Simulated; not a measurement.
An input meant for cis-WO2(acac)2 (C₁₀H₁₄O₆W) (charge 0, singlet).

```yaml
crystal:
  periodic: [true, true, true]
  atoms:
    - {symbol: W, position_ang: [1.370778, 0.014099, 1.382434]}
    - {symbol: O, position_ang: [1.146646, -0.106562, 3.095165]}
    - {symbol: O, position_ang: [3.083417, 0.149930, 1.166228]}
    - {symbol: O, position_ang: [-0.842766, -0.035879, 1.059211]}
    - {symbol: C, position_ang: [-1.684486, 0.884613, 0.819791]}
    - {symbol: C, position_ang: [-3.120033, 0.458043, 0.636037]}
    - {symbol: C, position_ang: [-1.333128, 2.263145, 0.733698]}
    - {symbol: C, position_ang: [-0.033606, 2.739879, 0.922146]}
    - {symbol: C, position_ang: [0.284399, 4.206729, 0.857777]}
    - {symbol: O, position_ang: [1.000994, 1.987571, 1.165377]}
    - {symbol: H, position_ang: [-3.789368, 1.293237, 0.360278]}
    - {symbol: H, position_ang: [-3.168644, -0.333005, -0.139571]}
    - {symbol: H, position_ang: [-3.480777, -0.002285, 1.579177]}
    - {symbol: H, position_ang: [-2.124674, 2.995111, 0.526178]}
    - {symbol: H, position_ang: [-0.608851, 4.825598, 0.656947]}
    - {symbol: H, position_ang: [1.044749, 4.381536, 0.068692]}
    - {symbol: H, position_ang: [0.746951, 4.522204, 1.816050]}
    - {symbol: O, position_ang: [1.176363, -1.965041, 1.031213]}
    - {symbol: C, position_ang: [0.951561, -2.730475, 0.002035]}
    - {symbol: C, position_ang: [0.902553, -4.194812, 0.334109]}
    - {symbol: C, position_ang: [0.768344, -2.268975, -1.303678]}
    - {symbol: C, position_ang: [0.839408, -0.892926, -1.667969]}
    - {symbol: C, position_ang: [0.662278, -0.483042, -3.109206]}
    - {symbol: O, position_ang: [1.060139, 0.038798, -0.833585]}
    - {symbol: H, position_ang: [0.716420, -4.824848, -0.554491]}
    - {symbol: H, position_ang: [1.860941, -4.493886, 0.807193]}
    - {symbol: H, position_ang: [0.109718, -4.371905, 1.089997]}
    - {symbol: H, position_ang: [0.576635, -3.011263, -2.089561]}
    - {symbol: H, position_ang: [0.395293, -1.326952, -3.770948]}
    - {symbol: H, position_ang: [1.605423, -0.022203, -3.469282]}
    - {symbol: H, position_ang: [-0.116689, 0.303554, -3.171412]}
basis:
  gaussian: {orbitals: def2-TZVP, fitting: {mean_field: def2-universal-jkfit}}
hamiltonian: {xc: {name: LC-wPBE}, pseudopotentials: {relativity: none}}
scf: {omitted_lower_state_checks: [starts]}
```

```sh
$ dft run in.yaml --threads 2 --pin off --events-out ev --progress --plain --max-ram 32768MiB --backend cuda --devices 0, --max-vram 18GiB
```

(1) Predict how the program answers.

Results:

(1) The input was rejected before any iteration. The species is marked periodic without a cell.
```
Error: YAML parse error: error: line 2 column 3: crystal: missing field `lattice` (a structure is typed as `lattice` and `atoms`, a molecule's as `atoms` in Å alone, or read from a run's directory, `checkpoint`)
 --> <input>:2:3
1 | crystal:
2 |   periodic: [true, true, true]
3 |   atoms:
4 |     - {symbol: W, position_ang: [1.370778, 0.014099, 1.382434]}
```

The run behind this (31 atoms in its input) lasted 0.05 s of wall time on one NVIDIA H100 GPU, with 2 threads of AMD EPYC 7R13. The host and GPU were shared, and the program was a development build.
